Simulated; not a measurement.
Reactions of C₂H₉BOSi, SMILES `CCBO[SiH3]`.

Program: an electronic-structure code. Geometries: PBE0-D4/def2-TZVP. ΔE: electronic, gas phase. CCSD(T)/CBS is the MP2 limit (def2-TZVPP, def2-QZVPP) plus CCSD(T) − MP2 in def2-TZVPP, frozen cores. This one scheme is used for every species. def2 core potentials past Kr. For I outer-core shells are correlated without core-valence functions, which leaves a few kJ/mol of doubt a bond. One conformer a species, not always the lowest.

| reaction | CCSD(T)/CBS(def2) (kJ/mol) |
| --- | --- |
| `CCBO[SiH3]` + `C#CC` → `C#CCBCC` + `O[SiH3]` | ? |
| `CCBO[SiH3]` + `O[SiH3]` → `[SiH3]OBO[SiH3]` + `CC` | -144 |
| `CCBO[SiH3]` + HI → `[SiH3]I` + `CCBO` | -1 |
| `CCBO[SiH3]` + HCl → `[SiH3]OBCl` + `CC` | -100 |
| `CCBO[SiH3]` + HCl → `[SiH3]Cl` + `CCBO` | -8 |
| `CCBO[SiH3]` + `FBO[SiH3]` → `FBO[SiH2][SiH3]` + `CCBO` | 88 |
| `CCBO[SiH3]` + H₂O → `CCBO` + `O[SiH3]` | 3 |
| `CCBO[SiH3]` + `N=C(N)O` → `N=C(N)O[SiH3]` + `CCBO` | 4 |
| `CCBO[SiH3]` + `O[Si](O)(O)O` → `CCO[Si](O)(O)O` + `BO[SiH3]` | ? |
| `CCBO[SiH3]` + `N=CF` → `F/C=N/[SiH3]` + `CCBO` | ? |

**Question.** Fill in the missing values. (Estimate.)

**Answer.** Computed: `CCBO[SiH3]` + `C#CC` → `C#CCBCC` + `O[SiH3]`: +135.5 kJ/mol; `CCBO[SiH3]` + `O[Si](O)(O)O` → `CCO[Si](O)(O)O` + `BO[SiH3]`: +86.2 kJ/mol; `CCBO[SiH3]` + `N=CF` → `F/C=N/[SiH3]` + `CCBO`: +38.2 kJ/mol.

Largest T1 diagnostic: 0.014, for `F/C=N/[SiH3]`.

Wall-clock times of runs on species here (2 to 15 atoms): PBE0-D4/def2-TZVPP single point (22 runs), 0.2 to 16 s each on 2 to 4 threads, plus one NVIDIA H100 GPU for one of the runs; PBE0-D4/def2-TZVP vibrational analysis (19 runs), 0.8 s to 4.1 min each on 2 to 4 threads. They ran on various AMD EPYC, Arm Neoverse and Intel Xeon processors (where recorded). Some hosts and some GPUs were shared, so the times are rough. The program was a development build.
